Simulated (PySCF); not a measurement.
Geometries of 2 isomers of C2H7InO, from PySCF 2.14.0, PBE0-D3(BJ)/def2-SVP geometry optimisation, gas phase, def2 core potentials past Kr. One conformer each, no zero-point energy, no frequencies.

Question: Which is lower in electronic energy at this level?
A.
```xyz
11
angstrom
In    -0.080   -0.263    0.032
C      2.049   -0.510   -0.120
H      2.511    0.246   -0.770
H      2.261   -1.514   -0.513
H      2.495   -0.429    0.882
C     -1.431    1.419   -0.049
H     -1.218    2.111    0.780
H     -2.476    1.088    0.023
H     -1.294    1.965   -0.994
O     -0.929   -2.070    0.315
H     -1.887   -2.043    0.415
```
B.
```xyz
11
angstrom
In     1.096    1.621   -0.966
H      2.684    2.218   -1.208
H     -0.458    2.145   -1.480
O      1.241   -0.026    0.166
C      0.285   -0.910    0.649
C     -1.150   -0.600    0.270
H      0.530   -1.935    0.300
H      0.356   -0.952    1.756
H     -1.839   -1.349    0.691
H     -1.461    0.389    0.646
H     -1.285   -0.601   -0.825
```

Answer: A. That is InMe2(OH) (`[CH3][In]([CH3])[OH]`), 16.0 kcal/mol below the other.

```tsv
SMILES	atoms numbered as above	E (Eh)	relative (kcal/mol)	relative (kJ/mol)	dipole (D)
[CH3][In]([CH3])[OH]	–	-345.48548	0.0	0.0	2.29
[H][In]([H])[O]CC	–	-345.46003	16.0	66.8	1.54
```

Cost: two timed runs behind this (PBE0-D3(BJ)/def2-SVP geometry optimisation; inputs of 11 atoms) needed 22 s of wall time each, on one thread (processor not recorded).
